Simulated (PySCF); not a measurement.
Simulated characterisation data

Relativity neglected, fast rotation and ring inversion assumed for equivalent nuclei, no solvent, a single conformation. Structure optimised with GFN2-xTB; NMR shieldings at PBE0/pcSseg-1/GIAO; couplings computed with B3LYP/pcJ-1 (spin–dipole term left out of most H,H and C,H couplings); PySCF 2.14.0 with density-fitted response routines.

Scale: $^{1}$H (31.72 ppm) and $^{13}$C (186.93 ppm) vs TMS (reference shieldings calculated alike). Multiplet labels drop J under 1 Hz and among equivalent protons, and merge close values. Unscaled 3J(H,H) run several per cent high. Where no couplings were computed, multiplicities follow the n + 1 count of equivalent neighbours, and m marks all less simple cases (inequivalent or close neighbours, rings, F or P nearby). Shifts are as computed. Against solution values, carbons near 30 ppm lie about +3 ppm off and those near 130 ppm about +5 ppm. Of 1211 compounds with measured shifts, 218 miss one by over three times the rms of a fit or turn the order of signals round; such compounds aren't used in these exercises.

**1.** `InChI=1S/C4H8O/c1-3-4-5-2/h3-4H,1-2H3/b4-3+`. $^{1}$H NMR (500 MHz, computed): δ 6.59 (dq, J = 13.6, 1.9 Hz, 1H), 4.49 (dq, J = 13.6, 7.3 Hz, 1H), 3.60 (s, 3H), 1.73 (dd, J = 7.3, 1.9 Hz, 3H). $^{13}$C{$^{1}$H} NMR (computed): δ 155.4 (CH), 98.9 (CH), 55.6 (CH3), 16.6 (CH3).

**2.** `Cl[Si](C)(Cl)c1ccccc1`, C₇H₈Cl₂Si. $^{1}$H NMR (500 MHz, computed): δ 7.88 (m, 2H), 7.75 (m, 1H), 7.72 (m, 2H), 0.77 (s, 3H). $^{13}$C{$^{1}$H} NMR (computed): δ 141.7 (C), 138.8 (CH), 136.8 (CH), 133.3 (CH), 10.7 (CH3).

Wall time of the runs: B3LYP/pcJ-1 indirect spin-spin coupling (13 atoms), 19 s; PBE0/pcSseg-1 NMR shielding (2 runs, 13 to 18 atoms), 9 to 49 s each. They ran on one thread (processor not recorded). This isn't a like-for-like benchmark.
